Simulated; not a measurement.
Values are calculated unless marked as measured or tabulated.
Species: At33+. Configuration: [Kr] 4d10 4f6. Level of theory: scalar-relativistic Kohn-Sham, exchange-only LDA, spin-polarised, spherical densities, point nucleus; open shells are filled with parallel spins first (spin-orbit coupling, left out, can overturn this in heavy ions) (a radial shooting solver on a logarithmic mesh with Libxc functionals).

Normalised radial functions P(r) = r R(r), r in bohr:

```
   r/bohr * 4p down, o 4d down, + 4f down (the largest magnitude, 1.88, reaches the edge; | marks zero, & curves that meet)
 0.001983                             &
 0.002541                             &*
  0.00323                             &*
 0.004107                             &*
 0.005221                             & *
  0.00669                             & *
 0.008505                             &  *
  0.01081                             &    *
  0.01374                             +o    *
  0.01761                             +o      *
  0.02239                             + o       *
  0.02846                             +  o        *
  0.03618                             +    o      *
  0.04637                             |+      o*
  0.05895                             | + *      o
  0.07494                         *   |  +           o
  0.09526                 *           |     +         o
   0.1221            *                |        +    o
   0.1552                *            |      o       +
   0.1973                        o    *                   +
   0.2508           o                 |               *       +
   0.3214   o                         |                        + *
   0.4086    o                        |                     +   *
   0.5194            o                |              + *
   0.6603                     o       |      *+
   0.8461                          o  | *+
    1.076                             &+
```

4p down: eigenvalue -1826.8 eV, 2 radial nodes at r = 0.0669, 0.198 bohr, <r> = 0.370 bohr, 90 % of the charge inside 0.531 bohr. 4d down: eigenvalue -1551.6 eV, 1 radial node at r = 0.180 bohr, <r> = 0.376 bohr, 90 % of the charge inside 0.551 bohr. 4f down (empty): eigenvalue -1263.6 eV, 0 radial nodes, <r> = 0.359 bohr, 90 % of the charge inside 0.543 bohr.

Cost: the calculation behind this needed 0.23 s of wall time on one thread (processor not recorded).
